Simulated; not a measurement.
**What each rung costs, and what it gives**

Saddle point of CH₁₀OSi₂, closed shell (CH₆Si ([CH3][SiH3]) + SiH₄O ([OH][SiH3]) → Si₂H₆O ([SiH3][O][SiH3]) + CH₄; bonds formed: Si1–O7, C2–H6; bonds broken: Si1–C2, H6–O7), PBE0-D4/def2-TZVP structure:

```
14
angstrom
Si -1.0734 0.3309 0.6938
C -0.4178 -1.7184 0.5852
H -1.5725 1.0833 -0.4918
H -2.3556 -0.3138 1.1452
H -0.7043 1.1174 1.8956
H 0.3558 -0.6963 0.1918
O 0.7348 0.4739 0.0260
Si 1.4274 1.3193 -1.2070
H -1.2160 -2.1037 -0.0468
H -0.6146 -1.9488 1.6312
H 0.5004 -2.2643 0.3151
H 2.7546 0.7194 -1.5007
H 0.5847 1.2614 -2.4324
H 1.5965 2.7397 -0.8051
```

Barriers are electronic and count from the start structure reached by relaxing down the imaginary mode.

Basis: as named in each row; cores frozen in the correlated methods. B3LYP uses VWN-RPA correlation. Extrapolation: Hartree–Fock as exp(−7.88 √X), correlation as X^−2.97.

Times are rough, for one single point on 8 threads of a shared host (Arm Neoverse V1).

The estimate by CCSD(T) at an estimated basis limit (MP2 extrapolated from triple and quadruple zeta, plus CCSD(T) − MP2 in triple zeta) is 200.0 kJ/mol.

```tsv
method	basis	time (s)	barrier (kJ/mol)	method less estimate
HF	STO-3G	under 1	398.0	198.0
PBE-D4	STO-3G	under 1	189.5	-10.5
SPW92	def2-SVP	under 1	131.0	-69.0
B3LYP-D4	6-31G	under 1	203.0	3.1
PBE-D4	def2-SVP	under 1	166.2	-33.8
PBE0-D4	def2-SVP	under 1	184.4	-15.6
SPW92	def2-TZVPP	1	134.1	-65.9
BLYP-D4	def2-TZVPP	1	185.9	-14.1
PBE-D4	def2-TZVPP	2	168.4	-31.6
BHLYP-D4	def2-TZVPP	2	216.3	16.3
B3LYP-D4	def2-TZVPP	2	197.4	-2.6
PBE0-D4	def2-TZVPP	2	184.7	-15.3
CAM-B3LYP-D4	def2-TZVPP	2	200.5	0.5
r2SCAN-D4	def2-TZVPP	3	179.7	-20.3
wB97M-V	def2-SVP	3	192.7	-7.2
CCSD(T)	def2-SVP	3	216.2	16.2
r2SCAN0-D4	def2-TZVPP	4	190.8	-9.1
B2PLYP	def2-TZVPP	4	201.5	1.5
PBE-QIDH	def2-TZVPP	4	193.8	-6.2
RPA on PBE	def2-TZVPP	4	202.5	2.6
wB97X-V	def2-TZVPP	6	200.6	0.6
wB97M-V	def2-TZVPP	6	195.4	-4.6
B97M-V	def2-TZVPP	6	199.6	-0.4
MP2	def2-QZVPP	17	190.2	-9.8
CCSD(T)	def2-TZVPP	120	202.1	2.1
```

All methods are single points on the PBE0-D4 structures.

T1 diagnostic: at most 0.012.

Labels in which every atom is bracketed show which atoms are joined, not bond orders.
